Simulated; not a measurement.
Consider the formal exchange of groups at the Si–Si bond: `F[SiH2][SiH](Cl)Cl` + propene → `C=C(C)[SiH2]F` + dichlorosilane.

Isolated molecules relaxed with PBE0-D4/def2-TZVP; ΔE leaves out vibrations. CCSD(T)/CBS adds triple-zeta CCSD(T) − MP2 to the extrapolated MP2 energy (def2 sets, frozen cores). DFT in def2-TZVPP. B3LYP here is the variant with VWN-RPA as its local correlation; programs differ in this. Each species was taken in one conformer, which may not be the lowest.

| level | ΔE (kJ/mol) | difference from CCSD(T)/CBS |
| --- | --- | --- |
| r2SCAN-D4 | -11.6 | 3.8 |
| PBE0-D4 | -5.7 | 9.7 |
| B3LYP-D4 | -10.1 | 5.3 |
| ωB97X-V | -13.2 | 2.2 |
| ωB97M-V | -18.7 | -3.3 |
| B2PLYP | -15.5 | -0.1 |
| r2SCAN | -11.6 | 3.8 |
| B3LYP | -10.1 | 5.3 |
| MP2/def2-TZVPP | -23.9 | -8.5 |
| SCS-MP2/def2-TZVPP | -23.0 | -7.6 |
| CCSD/def2-TZVPP | -17.7 | -2.3 |
| HF/def2-QZVPP | -19.6 | -4.2 |
| MP2/def2-QZVPP | -22.6 | -7.2 |
| HF/CBS(def2) | -19.7 | -4.3 |
| MP2/CBS(def2) | -21.5 | -6.1 |
| CCSD/CBS(def2) | -15.4 | 0.0 |
| CCSD(T)/CBS | -15.4 | 0 |

Largest T1 diagnostic among the species: 0.011.

From PBE to PBE0 (25 % exact exchange), in def2-TZVPP and without D4, ΔE moves by −4.5 kJ/mol.

CCSD(T)/CBS has its own doubt, a few kJ/mol and more with outer-core shells, so smaller differences from it don't rank the levels.

Wall times of runs on species here (5 to 12 atoms): PBE0-D4/def2-TZVPP single point (4 runs), 1.2 to 2.6 s each; PBE0-D4/def2-TZVP vibrational analysis (3 runs), 25 to 92 s each. They ran on 2 to 4 threads of Arm Neoverse V2 or Intel Xeon at 2.6 GHz (where recorded). Some hosts were shared with other jobs. The program was a development build.
